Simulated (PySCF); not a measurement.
HCl, charge +1, doublet, at a GFN2-xTB geometry (a state made from the parent by changing its charge; the spin is typed, not shown lowest); MP2/def2-SV(P) (PySCF).

This input is right and runs as meant.

The PySCF input:
```python
from pyscf import gto, scf, mp

mol = gto.Mole()
mol.atom = '''
    Cl   -0.000000   -0.000000   -0.073948
    H     0.000000    0.000000    1.257119
'''
mol.basis = 'def2-sv(p)'
mol.charge = 1
mol.spin = 1
mol.verbose = 4
mol.build()

mf = scf.UHF(mol)
mf.kernel()

pt = mp.MP2(mf)
pt.kernel()
print('E(MP2) = %.10f' % pt.e_tot)
```

It converges to -459.62580 Eh.

Edit:
```diff
 mol.atom = '''
-    Cl   -0.000000   -0.000000   -0.073948
-    H     0.000000    0.000000    1.257119
+Cl   -0.00000000   -0.00000000   -0.07394818
+Cl   -0.00000000   -0.00000000   -0.07394818
+H     0.00000000    0.00000000    1.25711911
 '''
```

Predict the outcome of the edited job.

The line of atom 1 was pasted twice. The program stops before any SCF cycle: `RuntimeError: Electron number 34 and spin 1 are not consistent`.

Edit:
```diff
 mol.atom = '''
-    Cl   -0.000000   -0.000000   -0.073948
-    H     0.000000    0.000000    1.257119
+Cl   -0.00000000   -0.00000000   -0.07394818
 '''
```

What happens when this is run?

The line of atom 2 (H) was lost. The program stops before any SCF cycle: `RuntimeError: Electron number 16 and spin 1 are not consistent`.

Edit:
```diff
 '''
-mol.basis = 'def2-sv(p)'
+mol.basis = 'def2-sv(pp)'
 mol.charge = 1
```

What happens when this is run?

The basis name is misspelt as def2-sv(pp). The program stops before any SCF cycle: `pyscf.lib.exceptions.BasisNotFoundError: def2-sv(pp)`.

Edit:
```diff
 mf = scf.UHF(mol)
-mf.kernel()
+mf.kernel
+print('E =', mf.e_tot)
```

What does the program do after this edit?

mf.kernel was named but not called. The script prints E = 0, as no SCF has run by then; the correlated step runs the SCF itself and ends at -459.62580 Eh, so the printed SCF energy alone is wrong.
